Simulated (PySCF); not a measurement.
All values below come from PBE-D3(BJ)/def2-TZVP // TPSS-D3(BJ)/def2-SVP in PySCF. Isolated molecules, 0 K electronic values unless said otherwise. One relaxed conformer stands for a flexible species; it need not be the lowest. 

Reference species: [Nb(=O)(CH3)3] (neutral, multiplicity 1).

The coordination number is 4 and the mean distance from the central atom to its bonded neighbours is 2.054 Å. The LUMO is -2.57 eV.

Changed species: [W(=O)2(CH3)2] (M = W, dioxo; the reference has M = Nb, oxo).

Q: Give the shifts of the coordination number, mean distance from the central atom to its bonded neighbours and LUMO.

A: the coordination number is nearly the same; the mean distance from the central atom to its bonded neighbours falls by 0.129 Å, to 1.925 Å; the LUMO falls by 0.73 eV, to -3.30 eV.
